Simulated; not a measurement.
Reactions of `F[SiH](F)C(F)(F)F`.

Calculated with an electronic-structure code (gas phase, PBE0-D4/def2-TZVP geometries, no zero-point term in ΔE). CCSD(T)/CBS adds triple-zeta CCSD(T) − MP2 to the extrapolated MP2 energy (def2 sets, frozen cores). This one scheme is used for every species, atoms too. For atomizations the MP2-based limit and the directly extrapolated one differ by several kJ/mol either way, and by 10 to 25 for some Ge, Se and Sn compounds, so smaller differences from it don't rank the levels. No spin–orbit coupling; open shells (•) take unrestricted orbitals. Spin–orbit coupling would lower the free atoms: a little for C, F, Si. Each species was taken in one conformer, which may not be the lowest.

(1) Order these by ΔE at CCSD(T)/CBS, lowest first. (Best estimate.)
A. `F[SiH](F)C(F)(F)F` + CH₃SH → `CSC(F)(F)F` + `F[SiH2]F`
B. `F[SiH](F)C(F)(F)F` + HCl → `F[SiH](Cl)C(F)(F)F` + H–F
C. `F[SiH](F)C(F)(F)F` → C• + 5 F• + H• + Si•
D. `F[SiH](F)C(F)(F)F` + `O[SiH2]O` → `O[SiH2]O[SiH](F)F` + `FC(F)F`

Largest T1 diagnostic: 0.013, for `F[SiH](F)C(F)(F)F`.

## Answers

(1) D (-183.6 kJ/mol), A (+5.1 kJ/mol), B (+43.9 kJ/mol), C (+3267.1 kJ/mol).

Wall times of runs on species here (2 to 10 atoms): PBE0-D4/def2-TZVP relaxation (10 runs), 0.65 to 96 s each; PBE0-D4/def2-TZVP vibrational analysis (9 runs), 1.2 s to 2.7 min each. They ran on 2 to 4 threads of various AMD EPYC, Arm Neoverse and Intel Xeon processors (where recorded). Some hosts were shared, so the times are rough. The program was a development build.
